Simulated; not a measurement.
One start relaxed at several levels (unnamed code in def2-TZVP with def2 ECPs; correlated levels with the program's default frozen cores; r2SCANh unrestricted, CAM-B3LYP unrestricted, MP2 restricted, CCSD(T) restricted): [PbI]+, multiplicity 1.

```xyz
2

Pb    -0.8435    -0.6834    -0.7303
I      0.8435     0.6834     0.7303
```
Charge +1, spin multiplicity 1.

MP2 started from a stationary point reached with r2SCANh/def2-TZVP with def2 ECPs; CCSD(T) started from a stationary point reached with r2SCANh/def2-TZVP with def2 ECPs. Bonds are judged by distance (1.2 times the sum of covalent radii, 1.32 for bridging hydrogen, 1.5 where pieces are held stiffly; atoms across a flat four-ring of two O, N, S or halogen bridges, and doubly bridged s-block atoms, are not joined).

```
level      first stationary point  lowering from it (kcal/mol)  final structure  point group  I–Pb bonds (Å)  lowest mode (cm⁻¹)  rough cost (core-s, shared machine)
---------  ----------------------  ---------------------------  ---------------  -----------  --------------  ------------------  -----------------------------------
r2SCANh                   minimum                          0.0       same bonds          C∞v           2.671                 206                                   70
CAM-B3LYP                 minimum                          0.0       same bonds          C∞v           2.667                 208                                   60
MP2                       minimum                          0.0       same bonds          C∞v           2.655                 214        90 (from a pre-relaxed start)
CCSD(T)                   minimum                          0.0       same bonds          C∞v           2.680                 205      1000 (from a pre-relaxed start)
```

No other multiplicity that converged ends lower. Spin–orbit coupling is left out, which matters for heavy atoms.
r2SCANh, CAM-B3LYP: At the end point <S²> = 0.00.
CCSD(T): Frozen orbitals beyond the core potentials: 8.
